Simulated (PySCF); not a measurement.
Cards and structures have been mixed up. Pair them.

Structures:
1. `COB(OC)[SiH2]C(F)(F)F`
2. `Cc1ccccc1F`
3. `CS(=O)(=O)C1=CSC=C1`

Card P (geometry PBE0-D3(BJ)/def2-TZVP):
- Rotational constants A, B, C: 2.823, 0.790, 0.717 GHz
- HOMO energy (B97-2/pcSseg-2): -7.43 eV
- Point group: C1
- Dipole moment (B97-2/pcSseg-2): 4.75 D

Card Q (geometry PBE0-D3(BJ)/def2-SVP):
* Rotational constants A, B, C: 1.683, 0.657, 0.522 GHz
* Static isotropic polarisability (wB97X-D/def2-SVPD): 89.5 au
* Strongest line among the 10 lowest singlet transitions (TDDFT wB97X-D/def2-SVPD): S3 at 7.77 eV (160 nm, f = 0.153)
* Isotropic shieldings of nuclei other than C and H, by class (GIAO KT3/pcSseg-1): 76 (1 B), 189 (2 O), 225 (3 F), 445 (1 Si) ppm
* Lowest triplet excitation (Tamm–Dancoff) (TDA wB97X-D/def2-SVPD): 5.85 eV

Card R (geometry PBE0-D3(BJ)/def2-TZVP):
* Rotational constants A, B, C: 3.279, 2.202, 1.328 GHz
* Point group: Cs
* HOMO energy (B97-2/pcSseg-2): -6.78 eV
* Isotropic shieldings of nuclei other than C and H, by class (GIAO B97-2/pcSseg-2): 295 (1 F) ppm
* Dipole moment (B97-2/pcSseg-2): 1.20 D
* 13C chemical shifts (computed TMS as zero) by class (GIAO B97-2/pcSseg-2): 172.2 (1 C), 138.2 (1 C), 134.2 (1 C), 132.9 (1 C), 129.4 (1 C), 120.7 (1 C), 18.9 (1 C) ppm

All species are isolated and taken at one optimised geometry, non-relativistic unless stated; the electronic structure was computed with PySCF and density fitting. NMR classes are plain means over equivalent atoms (diastereotopic ones count apart unless rotation or inversion swaps them), as if these changed places fast.

Question: Which card belongs to which structure?

Answer: P = 3, Q = 1, R = 2. What ties each card to its structure:
- 1 (card Q), C3H8BF3O2Si, monoisotopic mass 172.0 u, 10 heavy atoms: an asymmetric top with C = 0.522 GHz, the lowest such constant on the cards; polarisability 89.5 au for 88 electrons.
- 2 (card R), C7H7F, monoisotopic mass 110.1 u, 8 heavy atoms: 7 C in 7 classes; point group Cs; the least shielded carbon (172.2 ppm) is an aromatic C–F carbon; an asymmetric top with C = 1.328 GHz, the highest such constant on the cards; dipole 1.20 D.
- 3 (card P), C5H6O2S2, monoisotopic mass 162.0 u, 9 heavy atoms: point group C1; an asymmetric top with C = 0.717 GHz; dipole 4.75 D.

Wall times: KT3/pcSseg-1 NMR shielding (18 atoms), 90 s on one thread; B97-2/pcSseg-2 NMR shielding (2 runs, 15 atoms), 91 s to 2.4 min each on 2 threads; PBE0-D3(BJ)/def2-SVP geometry optimisation (18 atoms), 3.4 min on one thread; PBE0-D3(BJ)/def2-TZVP geometry optimisation (2 runs, 15 atoms), 6.3 to 8.3 min each on 2 threads; TDDFT wB97X-D/def2-SVPD (18 atoms), 17 min on one thread. They ran on various AMD EPYC and Arm Neoverse processors. The times give a sense of scale, and aren't a controlled comparison. The hosts were shared with other jobs.
